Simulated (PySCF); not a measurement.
Spinor energies of Cm⁹⁴⁺ (curium, charge +94)

Start: 1s2. Calculated with PySCF 2.14 in an uncontracted even-tempered set (15 s from 44 bohr⁻², ratio 2.6; 13 p from 58 bohr⁻², ratio 2.6; 6 d from 59 bohr⁻², ratio 2.8; 3 f from 2500 bohr⁻², ratio 2.8): generalised Hartree-Fock with the X2C-1e Hamiltonian and a Gaussian nucleus; spin-orbit coupling (SO) screened by Boettger's factors.

| spinor shell | electrons | ε, screened SO (eV) | weight of nominal j (screened SO) | rms radius, screened SO (bohr) |
| --- | --- | --- | --- | --- |
| 1s1/2 | 2 | -143779.3 | 1.000 | 0.0142 |

| quantity | screened SO |
| --- | --- |
| E (hartree) | -10650.97950 |
| M_J | 0 |
| ⟨J²⟩ | 0.000 |
| ⟨L²⟩ | 0.000 |
| ⟨S²⟩ | 0.000 |

Breit and QED terms are absent; they matter most for the inner s and p1/2 levels.

Densities and radii are taken from the X2C orbitals without a picture-change correction, which distorts them close to the nucleus.
